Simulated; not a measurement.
Species: GaO2, charge 0, multiplicity 2. It need not be the lowest isomer of its formula. SMILES: [O][Ga][O]

Atoms: Ga1, O2, O3. Bonds: Ga1-O2, Ga1-O3.

Optimised bond lengths (Å) and angles (degrees) at several levels: HF/def2-TZVP with the program; B3LYP-D3(BJ)/def2-TZVP with the program; MP2/def2-TZVP with the program. All three are spin-unrestricted. The two Ga-O bonds are equal only with B3LYP-D3(BJ). HF and MP2 give symmetry-broken structures with one long and one short Ga-O bond: Ga1-O2 is the long one at HF and the short one at MP2, so the Ga1-O2 row does not show a trend in bond length between the levels.

```tsv
coordinate	HF/def2-TZVP	B3LYP-D3(BJ)/def2-TZVP	MP2/def2-TZVP
Ga1-O2	1.771	1.696	1.662
O2-Ga1-O3	180.0	180.0	180.0
```
